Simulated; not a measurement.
Question: All-electron atom: Fm LXXIX in [Ar] 3d4 (the NIST ground configuration). Calculated with a radial shooting solver on a logarithmic mesh with Libxc functionals: scalar-relativistic Kohn-Sham, SCAN, spin-polarised, spherical densities, finite nucleus; open shells are filled with parallel spins first (spin-orbit coupling, left out, can overturn this in heavy ions); meta-GGA in the generalised Kohn-Sham scheme; Fermi nuclear charge, rms radius 5.89 fm (estimated from 0.836 A^(1/3) + 0.57 fm). Some entries of the table are withheld. Estimate them.

orbital,occ.,eigenvalue (eV),<1/r> (bohr^-1)
1s up,1,-149260.7,143.8
1s down,1,-149259.6,143.8
2s up,1,-34031.46,34.14
2s down,1,-33996.92,34.17
2p up,3,-28614.58,27.05
2p down,3,-28583.17,27.08
3s up,1,-12978.51,13.03
3s down,1,-12930.54,12.99
3p up,3,-11448.27,(1)
3p down,3,-11402.84,(2)
3d up,4,-10433.41,10.16

Answer: 
(1) 3p up <1/r> (bohr^-1): 11.07
(2) 3p down <1/r> (bohr^-1): 11.04

Run time: the calculation behind this needed 0.14 s (wall time) on one thread (processor not recorded).
